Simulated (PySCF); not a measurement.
PySCF job for Ga2(mu-NMe2)2(H)4 (C4H16Ga2N2), SMILES C[N](C)[GaH2].C[N](C)[GaH2] (of the two monomers; the molecule is their bridged dimer), neutral, multiplicity 1, r2SCAN-D4/def2-SVP. Geometry optimised at r2SCAN-D4/def2-SVP. The isomer is the one that the SMILES or the coordinates give; other isomers of the formula were not compared.

```python
import numpy as np
from pyscf import gto, scf, dft, df
from pyscf.hessian import thermo

mol = gto.M(
    atom='''
    Ga    1.44693832    0.00000000   -0.10915420
    Ga   -1.44693832    0.00000000   -0.10915419
    N     0.00000000    1.41029343    0.06179130
    C     0.00000001    2.08027101    1.36937382
    C    -0.00000001    2.40582773   -1.01772071
    H    -0.89509223    2.71797829    1.49088151
    H     0.89509225    2.71797829    1.49088150
    H     0.00000001    1.33879188    2.18196734
    H     0.89316488    3.05564629   -0.96123626
    H    -0.89316490    3.05564629   -0.96123625
    H    -0.00000001    1.90616096   -1.99689361
    H     1.97518113    0.00000000   -1.58346513
    H     2.33733704   -0.00000000    1.18042316
    N     0.00000000   -1.41029343    0.06179130
    C    -0.00000001   -2.40582773   -1.01772071
    C     0.00000001   -2.08027101    1.36937382
    H    -0.89316490   -3.05564628   -0.96123626
    H     0.89316488   -3.05564628   -0.96123627
    H    -0.00000001   -1.90616095   -1.99689361
    H     0.89509225   -2.71797830    1.49088149
    H    -0.89509223   -2.71797830    1.49088150
    H     0.00000001   -1.33879189    2.18196734
    H    -1.97518115    0.00000000   -1.58346511
    H    -2.33733703   -0.00000000    1.18042317
    ''',
    basis='def2-SVP',
    charge=0,
    spin=0,
    max_memory=1600,
    verbose=3,
)
mf = dft.RKS(mol, xc='r2scan').density_fit(auxbasis='def2-universal-jkfit')
mf.disp = 'd4'
mf.grids.level = 4
mf.conv_tol = 1e-11
mf.max_cycle = 100
mf.kernel()

# [left out here: the lines that compute and print the analytic Hessian (its translational invariance restored by hand, since the grid's response is missing), thermochemistry and intensities]
```

Program output:

```
converged SCF energy = -4120.44911230507

WARN: MGGA Hessian is sensitive to dft grids. grids.level 4 may not be dense enough.


WARN: DFTD4 does not support analytical Hessian, using finite difference.


WARN: Mole.unit (angstrom) is changed to Bohr

Mode                                 0                   1                   2
Irrep
Freq [cm^-1]                       26.6306            164.5616            164.8843
Reduced mass [au]                   3.3578              2.5285              2.2715
Force const [Dyne/A]                0.0014              0.0403              0.0364
Char temp [K]                      38.3155            236.7675            237.2318
Normal mode                   x     y     z       x     y     z       x     y     z
       0  Ga                -0.00 -0.00 -0.04    0.00  0.01  0.00    0.04 -0.00  0.01
       1  Ga                 0.00  0.00 -0.04    0.00 -0.01 -0.00    0.04  0.00 -0.01
       2   N                -0.00 -0.00  0.03   -0.01 -0.00  0.00    0.01  0.00 -0.00
       3   C                 0.00 -0.08  0.07   -0.12  0.00  0.00   -0.04  0.00  0.00
       4   C                 0.00  0.05  0.09    0.12 -0.00  0.00   -0.12  0.00  0.00
       5   H                -0.00 -0.08  0.10   -0.13  0.00 -0.08   -0.11 -0.11  0.02
       6   H                 0.00 -0.08  0.10   -0.13 -0.00  0.08   -0.11  0.11 -0.02
       7   H                -0.00 -0.12  0.03   -0.20  0.00  0.00    0.07  0.00 -0.00
       8   H                -0.00  0.05  0.12    0.14 -0.04  0.07   -0.23  0.14  0.02
       9   H                 0.00  0.05  0.12    0.14  0.04 -0.07   -0.23 -0.14 -0.02
      10   H                -0.00  0.11  0.06    0.17 -0.00  0.00   -0.03  0.00 -0.00
      11   H                -0.08 -0.00 -0.07    0.00  0.04  0.00    0.04 -0.00  0.01
      12   H                 0.06 -0.00 -0.09    0.00 -0.01  0.00    0.00  0.00  0.03
      13   N                -0.00  0.00  0.03    0.01 -0.00 -0.00    0.01 -0.00  0.00
[...]
      23   H                 0.00  0.00  0.00   -0.00  0.00 -0.00    0.00 -0.00 -0.00
Mode                                57                  58                  59
Irrep
Freq [cm^-1]                     2993.2400           3063.2626           3063.4242
Reduced mass [au]                   1.0368              1.1047              1.1045
Force const [Dyne/A]                5.4731              6.1076              6.1070
Char temp [K]                    4306.6059           4407.3528           4407.5853
Normal mode                   x     y     z       x     y     z       x     y     z
       0  Ga                -0.00  0.00 -0.00    0.00 -0.00  0.00    0.00 -0.00 -0.00
       1  Ga                 0.00  0.00 -0.00   -0.00  0.00 -0.00    0.00  0.00  0.00
       2   N                -0.00 -0.00 -0.00   -0.00  0.00  0.00    0.00  0.00 -0.00
       3   C                 0.00 -0.02 -0.02   -0.02  0.00 -0.00    0.02  0.00 -0.00
       4   C                -0.00 -0.02  0.01   -0.06  0.00  0.00    0.06  0.00  0.00
       5   H                -0.32  0.22  0.04    0.14 -0.10 -0.02   -0.14  0.10  0.02
       6   H                 0.32  0.22  0.04    0.14  0.10  0.02   -0.14 -0.10 -0.02
       7   H                 0.00 -0.15  0.16   -0.00 -0.00  0.00    0.00 -0.00  0.00
       8   H                 0.19  0.13  0.01    0.35  0.26  0.03   -0.36 -0.26 -0.03
       9   H                -0.19  0.13  0.01    0.35 -0.26 -0.03   -0.36  0.26  0.03
      10   H                 0.00 -0.05 -0.11   -0.01  0.00  0.00    0.01  0.00  0.00
      11   H                 0.00 -0.00 -0.00    0.00  0.00  0.00   -0.00  0.00  0.00
      12   H                 0.00 -0.00  0.00    0.00  0.00 -0.00   -0.00  0.00  0.00
      13   N                -0.00  0.00 -0.00    0.00 -0.00 -0.00    0.00  0.00 -0.00
      14   C                 0.00  0.02  0.01    0.06 -0.00  0.00    0.06  0.00  0.00
      15   C                 0.00  0.02 -0.02    0.02 -0.00  0.00    0.02 -0.00  0.00
      16   H                -0.19 -0.13  0.01   -0.35 -0.26  0.03   -0.36 -0.26  0.03
      17   H                 0.19 -0.13  0.01   -0.35  0.26 -0.03   -0.36  0.26 -0.03
      18   H                -0.00  0.05 -0.11    0.01  0.00 -0.00    0.01  0.00 -0.00
      19   H                 0.32 -0.22  0.04   -0.14  0.10 -0.02   -0.14  0.10 -0.02
      20   H                -0.32 -0.22  0.04   -0.14 -0.10  0.02   -0.14 -0.10  0.02
      21   H                 0.00  0.15  0.16    0.00 -0.00 -0.00    0.00 -0.00 -0.00
      22   H                -0.00 -0.00 -0.00    0.00 -0.00  0.00   -0.00 -0.00 -0.00
      23   H                -0.00 -0.00  0.00    0.00 -0.00  0.00   -0.00 -0.00 -0.00
Mode                                60                  61                  62
Irrep
Freq [cm^-1]                     3070.8646           3071.0623           3131.6662
Reduced mass [au]                   1.1061              1.1062              1.1013
Force const [Dyne/A]                6.1459              6.1467              6.3636
Char temp [K]                    4418.2904           4418.5748           4505.7705
Normal mode                   x     y     z       x     y     z       x     y     z
       0  Ga                -0.00  0.00  0.00   -0.00  0.00 -0.00   -0.00 -0.00 -0.00
       1  Ga                 0.00 -0.00 -0.00   -0.00 -0.00  0.00    0.00 -0.00 -0.00
       2   N                 0.00  0.00  0.00   -0.00  0.00  0.00   -0.00  0.00  0.00
       3   C                 0.06  0.00  0.00   -0.06  0.00 -0.00    0.00  0.05 -0.04
       4   C                -0.02 -0.00  0.00    0.02 -0.00 -0.00   -0.00 -0.00 -0.00
       5   H                -0.35  0.26  0.04    0.36 -0.26 -0.04    0.14 -0.09 -0.02
       6   H                -0.35 -0.26 -0.04    0.36  0.26  0.04   -0.14 -0.09 -0.02
       7   H                 0.01  0.00 -0.00   -0.01 -0.00  0.00    0.00 -0.43  0.46
       8   H                 0.14  0.10  0.01   -0.14 -0.10 -0.01    0.00  0.00  0.00
       9   H                 0.14 -0.10 -0.01   -0.14  0.10  0.01   -0.00  0.00  0.00
      10   H                -0.01 -0.00 -0.00    0.01 -0.00 -0.00    0.00  0.01  0.02
      11   H                -0.00  0.00 -0.00    0.00  0.00  0.00    0.00 -0.00  0.00
      12   H                -0.00 -0.00 -0.00    0.00 -0.00  0.00    0.00  0.00  0.00
      13   N                -0.00  0.00  0.00   -0.00  0.00  0.00   -0.00  0.00 -0.00
      14   C                 0.02  0.00  0.00    0.02  0.00  0.00   -0.00 -0.00  0.00
      15   C                -0.06  0.00 -0.00   -0.06  0.00 -0.00   -0.00  0.05  0.04
      16   H                -0.14 -0.10  0.01   -0.14 -0.10  0.01    0.00  0.00 -0.00
      17   H                -0.14  0.10 -0.01   -0.14  0.10 -0.01   -0.00  0.00 -0.00
      18   H                 0.01  0.00 -0.00    0.01  0.00 -0.00   -0.00  0.01 -0.02
      19   H                 0.35 -0.26  0.04    0.36 -0.26  0.04    0.14 -0.09  0.02
      20   H                 0.35  0.26 -0.04    0.36  0.26 -0.04   -0.14 -0.09  0.02
      21   H                -0.01  0.00  0.00   -0.01  0.00  0.00   -0.00 -0.43 -0.46
      22   H                -0.00 -0.00  0.00    0.00 -0.00 -0.00   -0.00 -0.00  0.00
      23   H                -0.00  0.00  0.00    0.00  0.00 -0.00    0.00  0.00  0.00
Mode                                63                  64                  65
Irrep
Freq [cm^-1]                     3133.3197           3142.5204           3142.6461
Reduced mass [au]                   1.1011              1.1007              1.1007
Force const [Dyne/A]                6.3690              6.4041              6.4050
Char temp [K]                    4508.1494           4521.3872           4521.5681
Normal mode                   x     y     z       x     y     z       x     y     z
       0  Ga                 0.00  0.00  0.00    0.00 -0.00 -0.00    0.00  0.00 -0.00
       1  Ga                -0.00  0.00  0.00   -0.00 -0.00 -0.00   -0.00  0.00 -0.00
       2   N                 0.00 -0.00 -0.00   -0.00  0.00 -0.00   -0.00 -0.00  0.00
       3   C                -0.00 -0.05  0.04   -0.00  0.00 -0.00    0.00 -0.00  0.00
       4   C                 0.00  0.00  0.00   -0.00  0.04  0.05   -0.00 -0.04 -0.05
       5   H                -0.14  0.09  0.02    0.00 -0.00 -0.00   -0.00  0.00  0.00
       6   H                 0.14  0.09  0.02   -0.00 -0.00 -0.00    0.00  0.00  0.00
       7   H                -0.00  0.43 -0.46    0.00 -0.01  0.01   -0.00  0.02 -0.02
       8   H                -0.00 -0.00 -0.00   -0.13 -0.08 -0.00    0.13  0.08  0.00
       9   H                 0.00 -0.00 -0.00    0.13 -0.08 -0.00   -0.13  0.08  0.00
      10   H                 0.00 -0.01 -0.02   -0.00 -0.29 -0.56   -0.00  0.29  0.56
      11   H                -0.00 -0.00 -0.00    0.00  0.00  0.00    0.00 -0.00  0.00
      12   H                 0.00  0.00 -0.00    0.00 -0.00  0.00    0.00  0.00  0.00
      13   N                 0.00  0.00 -0.00   -0.00  0.00  0.00    0.00  0.00  0.00
      14   C                 0.00 -0.00  0.00    0.00  0.04 -0.05    0.00  0.04 -0.05
      15   C                -0.00  0.05  0.04    0.00  0.00  0.00    0.00  0.00  0.00
      16   H                 0.00  0.00 -0.00   -0.13 -0.08  0.00   -0.13 -0.08  0.00
      17   H                -0.00  0.00 -0.00    0.13 -0.08  0.00    0.13 -0.08  0.00
      18   H                 0.00  0.01 -0.02    0.00 -0.29  0.56    0.00 -0.29  0.56
      19   H                 0.14 -0.09  0.02    0.00 -0.00  0.00    0.00 -0.00  0.00
      20   H                -0.14 -0.09  0.02   -0.00 -0.00  0.00   -0.00 -0.00  0.00
      21   H                -0.00 -0.43 -0.46    0.00 -0.01 -0.01    0.00 -0.02 -0.02
      22   H                 0.00 -0.00 -0.00   -0.00  0.00  0.00   -0.00 -0.00  0.00
      23   H                -0.00  0.00 -0.00   -0.00 -0.00  0.00   -0.00  0.00  0.00
temperature 298.1500 [K]
pressure 101325.00 [Pa]
Rotational constants [GHz] 1.18325 1.03791 0.72784
Symmetry number 2
Zero-point energy (ZPE) 0.19443 [Eh]   510469.868 [J/mol]
                           tot       elec      trans        rot        vib
Entropy [J/mol/K]       458.676      0.000    176.656    120.865    161.154
Cv [J/mol/K]            204.887      0.000     12.472     12.472    179.944
Cp [J/mol/K]            213.202      0.000     20.786     12.472    179.944
Internal energy [J/mol]                      3718.434   3718.434 537429.852
Internal energy [Eh]   -4120.24158  -4120.44911
Enthalpy [J/mol]                             6197.391   3718.434 537429.852
Enthalpy [Eh]          -4120.24064
Gibbs free energy [J/mol]                  -46472.608 -32317.609 489381.684
Gibbs free energy [Eh] -4120.29273
mode   freq/cm-1   IR/(km/mol)
   1       26.63         2.240
   2      164.56         0.000
   3      164.88         0.002
   4      192.58         0.054
   5      197.22         0.327
   6      198.24         0.000
   7      217.07         0.098
   8      244.67         0.000
   9      246.51         0.014
  10      257.60         2.493
  11      261.12         0.000
  12      274.65         2.145
  13      287.89         7.151
  14      292.40         0.034
  15      421.06         0.000
  16      451.88         0.624
  17      479.96         9.191
  18      495.38         5.258
  19      508.99         0.000
  20      512.31        69.751
  21      523.28       149.000
  22      530.88         1.310
  23      682.98         0.000
  24      697.12       397.133
  25      731.23       234.360
  26      737.69         4.852
  27      946.82       157.217
  28      967.91         2.061
  29     1061.63         0.472
  30     1062.17        19.376
  31     1109.48         0.000
  32     1110.29         0.011
  33     1168.23         2.335
  34     1176.94        96.054
  35     1179.65         0.000
  36     1181.77         4.656
  37     1245.60        21.786
  38     1248.02         0.031
  39     1417.29         0.010
  40     1421.12         0.532
  41     1443.98         6.555
  42     1447.46         0.449
  43     1449.04         0.000
  44     1451.66         0.014
  45     1463.14         0.000
  46     1466.27        28.871
  47     1469.17         1.411
  48     1471.57        28.176
  49     1487.22         6.902
  50     1488.01         0.812
  51     1948.48       232.421
  52     1955.68        38.700
  53     1960.01         4.568
  54     1965.38       385.169
  55     2988.58        36.714
  56     2988.88        57.620
  57     2991.69       160.700
  58     2993.24        14.717
  59     3063.26         0.000
  60     3063.42        92.383
  61     3070.86         0.000
  62     3071.06        16.667
  63     3131.67        23.807
  64     3133.32         5.004
  65     3142.52        11.444
  66     3142.65         6.995
max |gradient| / (hartree/bohr): 8.00007662775126e-05
APT charges: [ 1.1403  1.1403 -0.9035  0.2751  0.2855 -0.0398 -0.0398  0.0051 -0.0426
 -0.0426  0.0162 -0.3283 -0.3297 -0.9035  0.2855  0.2751 -0.0426 -0.0426
  0.0162 -0.0398 -0.0398  0.0051 -0.3283 -0.3297]
```

Self-consistency was reached.
